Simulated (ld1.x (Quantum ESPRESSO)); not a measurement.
## Ranking PAW potentials for Po

All share these settings but for the change named:

| Item | Value |
| --- | --- |
| Element | Po (Z = 84) |
| Generator | ld1.x (Quantum ESPRESSO) 7.5 |
| Type | PAW |
| Functional | PBE |
| Relativity | scalar-relativistic |
| Frozen core | [Xe] 4f14 |
| Valence charge | 16 |
| Reference configuration | 5d10 6s2 6p4 |
| Partial waves | 6s (bound): rcut 2.00, rcutus 2.15 bohr; 6s channel at 2.05 Ry: rcut 2.00, rcutus 2.15 bohr; 6p (bound): rcut 1.85, rcutus 2.20 bohr; 6p channel at 4.05 Ry: rcut 1.85, rcutus 2.20 bohr; 5d (bound): rcut 1.35, rcutus 1.85 bohr; 5d channel at -1.3 Ry: rcut 1.35, rcutus 1.85 bohr |
| Local potential | all-electron potential smoothed inside 1.95 bohr (lloc = -1) |
| Core correction | a·sin(br)/r model core, default radius (ld1.x builds one for every PAW set, though the input has nlcc=.false.) |
| Augmentation charge | BESSEL, radius 1.40 bohr |

Test errors are all-electron minus pseudo excitation energies from the reference, over 5d10 6s2 6p3; 5d10 6s2 6p2; 5d10 6s2 6p1; 5d10 6s2 6p3.5; 5d9 6s2 6p4; 5d10 6s0 6p6; 5d10 6s2 6p4.3. None of these files shows a bound ghost.

The base gives 46.9 meV.

Of 5 variants that were run, those that failed, showed a ghost or another fault, or gave nearly equal values are left out.

A variant can come out equal or close to the base, since the largest error may sit in a test that the change hardly touches while other tests move.

Problem. Rank these variants by their largest absolute test error, smallest first.
A. core correction a·sin(br)/r model core inside 0.86 bohr
B. core correction a·sin(br)/r model core inside 1.22 bohr
C. core correction a·sin(br)/r model core inside 1.78 bohr
D. core correction a·sin(br)/r model core inside 1.46 bohr

Solution. C (49.5 meV), D (60.1 meV), B (75.8 meV), A (99.6 meV).

Time and hardware: 5 timed runs behind this took 2.4 to 3.6 s of wall time each (median 2.4 s), on one thread (processor not recorded).
